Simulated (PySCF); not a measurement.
Isomers of C8H7F3O, mass 176.045 u with the commonest isotopes. Method used: PBE0/pcSseg-1 in PySCF (dipole) on a GFN2-xTB geometry, gas phase. One conformer each, none proved a minimum here; rigid rotors.

**Question.** Order these by rotational constant C, largest first.
A. `[CH2:1]=[C:2]1[CH:3]=[C:4]([C:5]([F:6])([F:7])[F:8])/[C:9]1=[CH:10]\[O:11][CH3:12]` with C9–C10–O11–C12 180°
B. `[CH3:1][c:2]1[cH:3][cH:4][cH:5][c:6]([O:7][C:8]([F:9])([F:10])[F:11])[cH:12]1` with C5–C6–O7–C8 0°
C. `[OH:1][C@@H:2]([c:3]1[cH:4][cH:5][cH:6][cH:7][cH:8]1)[C:9]([F:10])([F:11])[F:12]` with H–O1–C2–C3 -177°, O1–C2–C3–C4 32°

**Answer.** C (579.6 MHz), A (500.6 MHz), B (455.0 MHz).

**Question.** Order these by rotational constant B, smallest first.
A. `[CH3:1][c:2]1[cH:3][cH:4][cH:5][c:6]([O:7][C:8]([F:9])([F:10])[F:11])[cH:12]1` with C5–C6–O7–C8 0°
B. `[F:1][C:2]([F:3])([F:4])[O:5][C:6]1=[CH:7][CH:8]=[CH:9][CH2:10][CH:11]=[CH:12]1` with C2–O5–C6–C7 6°, C6–C7–C8–C9 -34°, C8–C9–C10–C11 70°, C9–C10–C11–C12 -70°, O5–C6–C12–C11 -153°
C. `[CH2:1]=[C:2]1[CH:3]=[C:4]([C:5]([F:6])([F:7])[F:8])/[C:9]1=[CH:10]\[O:11][CH3:12]` with C9–C10–O11–C12 180°
D. `[OH:1][C@@H:2]([c:3]1[cH:4][cH:5][cH:6][cH:7][cH:8]1)[C:9]([F:10])([F:11])[F:12]` with H–O1–C2–C3 -177°, O1–C2–C3–C4 32° (CF3CH(OH)Ph)

**Answer.** A (514.7 MHz), B (551.8 MHz), D (631.1 MHz), C (848.3 MHz).

**Question.** Order these by radius of gyration √(Σ m r²/M), largest first.
A. `[OH:1][C@@H:2]([c:3]1[cH:4][cH:5][cH:6][cH:7][cH:8]1)[C:9]([F:10])([F:11])[F:12]` with H–O1–C2–C3 -177°, O1–C2–C3–C4 32° (CF3CH(OH)Ph)
B. `[CH2:1]=[C:2]1[CH:3]=[C:4]([C:5]([F:6])([F:7])[F:8])/[C:9]1=[CH:10]\[O:11][CH3:12]` with C9–C10–O11–C12 180°
C. `[F:1][C:2]([F:3])([F:4])[O:5][C:6]1=[CH:7][CH:8]=[CH:9][CH2:10][CH:11]=[CH:12]1` with C2–O5–C6–C7 6°, C6–C7–C8–C9 -34°, C8–C9–C10–C11 70°, C9–C10–C11–C12 -70°, O5–C6–C12–C11 -153°
D. `[CH3:1][c:2]1[cH:3][cH:4][cH:5][c:6]([O:7][C:8]([F:9])([F:10])[F:11])[cH:12]1` with C5–C6–O7–C8 0°

**Answer.** D (2.562 Å), C (2.477 Å), B (2.448 Å), A (2.349 Å).

| SMILES | point group | Ia (u·Å²) | Ib (u·Å²) | Ic (u·Å²) | κ | μa (D) | μb (D) | μc (D) |
| --- | --- | --- | --- | --- | --- | --- | --- | --- |
| O[C@@H](c1ccccc1)C(F)(F)F | C1 | 269.68 | 800.85 | 871.90 | -0.92 | 0.50 | 0.02 | 1.32 |
| C=C1C=C(C(F)(F)F)/C1=C\OC | Cs | 505.14 | 595.78 | 1009.60 | 0.39 | 3.71 | 0.59 | 0.00 |
| Cc1cccc(OC(F)(F)F)c1 | – | 219.16 | 981.82 | 1110.77 | -0.94 | 3.16 | 0.25 | 0.06 |
| FC(F)(F)OC1=CC=CCC=C1 | C1 | 225.08 | 915.81 | 1018.77 | -0.94 | 3.28 | 0.01 | 0.27 |

Run times: 4 timed runs behind this (PBE0/pcSseg-1 NMR shielding; inputs of 19 atoms) took 48 to 90 s of wall time each, on one thread of Arm Neoverse N1 (where recorded). Some hosts were shared with other jobs, which can slow a run.
